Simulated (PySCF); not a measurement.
**Identify the compound**

An unknown has the formula C6H12OSi. Its calculated NMR data are:

¹H NMR (600 MHz, computed): δ 5.88 (s, 1H), 4.98 (s, 3H), 4.32 (br s, 1H), 4.12 (br s, 1H), 2.17 (s, 3H), 1.92 (s, 3H).

¹³C{¹H} NMR (computed): δ 166.2 (C), 146.4 (C), 127.8 (CH), 94.2 (CH2), 31.6 (CH3), 22.2 (CH3).

- NMR shieldings at PBE0/pcSseg-1/GIAO
- GFN2-xTB geometry
- run in PySCF 2.14
- non-relativistic Hamiltonian, a single conformation, equivalent nuclei averaged, in vacuum

δ = σ(ref) − σ, references computed at the same level: TMS for ¹H (31.72 ppm), ¹³C (186.93 ppm).

Q: Which of these isomers gave the spectra?
A. CC(=O)[C@@H]1C[C@]1(C)[SiH3]
B. C=C[C@@H]1[C@@H]([SiH3])[C@@H]1OC
C. C=C(C)[C@@H]1[SiH2][C@H]1OC
D. C=C(C=C(C)C)O[SiH3]

A: D. 

The formula gives 2 degrees of unsaturation (no ring in the answer). 6 carbon signals for 6 carbons: no two carbons are equivalent. Carbon types of the structure: 2 × C, 1 × CH, 1 × CH2, 2 × CH3, leaving 3 H on heteroatoms. δC 166.2: alkene carbon bearing oxygen; an sp2 carbon further deshielded by the attached heteroatom. δC 146.4: fully substituted alkene carbon; an sp2 carbon of a C=C bond. δC 127.8: alkene CH; an sp2 carbon of a C=C bond. δC 94.2: β carbon of an enol-ether or enamine type C=C; the O or N lone pair pushes π density onto this β carbon and shields it. δH 4.32, 4.12: hydrogen on a β carbon of an enol-ether or enamine type C=C; lone-pair donation from O or N shields it, upfield of ordinary alkene protons.

The others: C=C[C@@H]1[C@@H]([SiH3])[C@@H]1OC would give 8 signals for carbon-bound and other non-exchanging H, not 6; CC(=O)[C@@H]1C[C@]1(C)[SiH3] has carbons computed at 217.4, 36.2, 32.7, 32.7, 25.4, 16.7; C=C(C)[C@@H]1[SiH2][C@H]1OC would give 8 signals for carbon-bound and other non-exchanging H, not 6.

Shifts are as computed. Against solution values, carbons near 30 ppm lie about +3 ppm off and those near 130 ppm about +5 ppm. Of 1211 compounds with measured shifts, 218 miss one by over three times the rms of a fit or turn the order of signals round; such compounds aren't used in these exercises. No couplings were computed; multiplicities are counted from neighbouring protons, with m where these are inequivalent, close in shift, in a saturated or five-membered ring or joined by F or P, and br s for small geminal =CH2 splittings.

Timing: 4 timed runs behind this (PBE0/pcSseg-1 NMR shielding; inputs of 20 atoms) took 55 s to 1.8 min of wall time each, on one thread of various Arm Neoverse and Intel Xeon processors. The hosts were shared, so the times are rough.
